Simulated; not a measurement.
Ac XXX, 60 electrons, occupied as [Kr] 4d9 4f14 5d1 (not the ground configuration). Calculated with a radial shooting solver on a logarithmic mesh with Libxc functionals: scalar-relativistic Kohn-Sham, PBE, spin-polarised, spherical densities, point nucleus; open shells are filled with parallel spins first (spin-orbit coupling, left out, can overturn this in heavy ions).

Local quantities along the radius. ELF = 1/(1 + alpha^2) is the electron localisation function; alpha = (tau - tau_W)/tau_unif compares the Pauli kinetic energy density with that of the uniform gas (summed over spins). tau is taken from the large components.

r (bohr),ELF,alpha
0.0008425,1.000,0.01978
0.001097,1.000,0.02189
0.001429,0.999,0.02488
0.00186,0.999,0.02923
0.002422,0.999,0.03581
0.003154,0.998,0.04621
0.004107,0.996,0.06361
0.005348,0.991,0.09479
0.006963,0.976,0.1552
0.009067,0.927,0.2810
0.01181,0.769,0.5488
0.01537,0.487,1.027
0.02002,0.335,1.409
0.02607,0.432,1.146
0.03394,0.658,0.7202
0.0442,0.744,0.5864
0.05755,0.597,0.8217
0.07494,0.358,1.339
0.09758,0.473,1.055
0.1271,0.696,0.6612
0.1654,0.578,0.8544
0.2154,0.310,1.491
0.2805,0.556,0.8928
0.3653,0.722,0.6202
0.4756,0.571,0.8666
0.6193,0.179,2.140
0.8064,0.053,4.242
1.05,0.032,5.512
1.367,0.003,17.74
1.78,0.000,179.1

On this mesh the ELF has minima near r = 0.020, 0.075, 0.22 bohr, which separate the shells, and maxima near 0.044 (0.74), 0.13 (0.70), 0.37 (0.72).

Self-consistent cycle (total energy in hartree, residual of the potential): 1: -25048.47567, 1e+02; 2: -25209.98063, 6e+01; 3: -25301.55615, 3e+00; 4: -25303.21705, 2e+00; 5: -25302.96431, 3e-01; 6: -25302.96435, 3e-02; 7: -25302.96488, 5e-03; 8: -25302.96497, 1e-04; 9: -25302.96497, 5e-05; 10: -25302.96497, 2e-05; 11: -25302.96497, 8e-07; 12: -25302.96497, 4e-08; 13: -25302.96497, 1e-08.

The run behind this took 0.25 s of wall time on one thread of Arm Neoverse V2. The host was shared with other jobs.
